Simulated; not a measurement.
Computed order of ionisation of thorium. At each step one electron was removed from each of the four highest sub-shells of the ion before, moves of one valence electron (up to charge 6) and the configuration listed by NIST were tried, and the lowest configuration was kept. Code: a radial shooting solver on a logarithmic mesh with Libxc functionals. Model: scalar-relativistic Kohn-Sham, LDA (Slater exchange, Perdew-Wang correlation), spin-polarised, spherical densities, finite nucleus; Fermi nuclear charge, rms radius of each element as measured or else 0.836 A^(1/3) + 0.57 fm. Open shells are filled with parallel spins first.

| species | lowest configuration found | NIST configuration | margin to the next tried (eV) | IE (eV) | NIST IE (eV) | kind |
|---|---|---|---|---|---|---|
| Th | [Rn] 6d2 7s2 | same | 0.222 | 6.430 | 6.307 | exp. |
| Th+ | [Rn] 5f1 6d1 7s1 | [Rn] 6d1 7s2 lies 0.187 eV higher | 0.079 | 11.714 | 12.1 | exp. |
| Th2+ | [Rn] 5f1 7s1 | [Rn] 5f1 6d1 lies 0.483 eV higher | 0.483 | 18.471 | 18.32 | semi-emp. |
| Th3+ | [Rn] 5f1 | same | 2.180 | 29.676 | 28.65 | exp. |
| Th4+ | [Rn] | same | 18.626 | 61.084 | 58 | theory |
| Th5+ | [Hg] 6p5 | same | 24.292 | 72.963 | 69 | theory |
| Th6+ | [Hg] 6p4 | same | 25.146 | 85.062 | 82 | theory |
| Th7+ | [Hg] 6p3 | same | 26.069 | 100.38 | 95 | theory |
| Th8+ | [Hg] 6p2 | same | 23.914 | 113.46 | 118 | theory |
| Th9+ | [Hg] 6p1 | same | 25.528 | 126.65 | 133 | theory |
| Th10+ | [Hg] | same | 27.394 | 169.42 | 165 | theory |
| Th11+ | [Xe] 4f14 5d10 6s1 | same | 58.315 | 186.15 | 181 | theory |
| Th12+ | [Xe] 4f14 5d10 | same | 60.090 | 265.67 | 262 | theory |
| Th13+ | [Xe] 4f14 5d9 | same | 103.35 | 289.82 | 285 | theory |

Reference values: NIST Atomic Spectra Database (exp. = measured, semi-emp. = semi-empirical, theory = theoretical value adopted there). Open shells are spherical and high-spin; term and fine-structure splittings are not resolved. Spin-orbit splitting is averaged out at the scalar-relativistic level.

Beside tabulated values, note that scalar-relativistic runs lack spin-orbit coupling.

Time and hardware: 15 timed runs behind this took 0.34 to 5.6 s of wall time each (median 0.37 s), on one thread (processor not recorded).
